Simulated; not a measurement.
Excited configurations of neutral hassium: one electron is placed in a higher orbital outside [Rn] 5f14 6d5 7s2. The ground configuration is [Rn] 5f14 6d6 7s2. All-electron calculation, Dirac Kohn-Sham, PBE, spin-unpolarised, spherical densities, finite nucleus; open shells fill j = l - 1/2 first; Fermi nuclear charge, rms radius 5.97 fm (estimated from 0.836 A^(1/3) + 0.57 fm). Program: a radial shooting solver on a logarithmic mesh with Libxc functionals. Excitation = E - E(ground); binding = E(ion) - E, where the ion is the core of charge +1; n* = 1/sqrt(2 binding) in atomic units, and the quantum defect is n - n*.

| outer orbital | excitation (eV) | binding (eV) | quantum defect | eigenvalue (eV) | <r> (bohr) |
|---|---|---|---|---|---|
| 6f5/2 | 7.484 | 0.915 | 2.145 | -0.432 | 17.16 |
| 7p1/2 | 2.245 | 6.154 | 5.513 | -3.196 | 3.583 |
| 7d3/2 | 6.806 | 1.593 | 4.078 | -0.720 | 10.33 |
| 7f5/2 | 7.763 | 0.636 | 2.375 | -0.366 | 28.92 |

The Delta-SCF ionisation energy is 8.399 eV (NIST Atomic Spectra Database: 7.6 eV, semi-empirical). Self-interaction in the functional shifts the binding energies and quantum defects, so they are the method's values and not measured ones. Spin polarisation and multiplet splitting are left out, so open shells lie too high by an amount that depends on their filling.

Beside tabulated values, note that spin-unpolarised runs miss the spin-polarisation part of the exchange energy of open shells.

Cost: 6 timed runs behind this needed 0.19 to 0.26 s of wall time each (median 0.21 s), on one thread (processor not recorded).
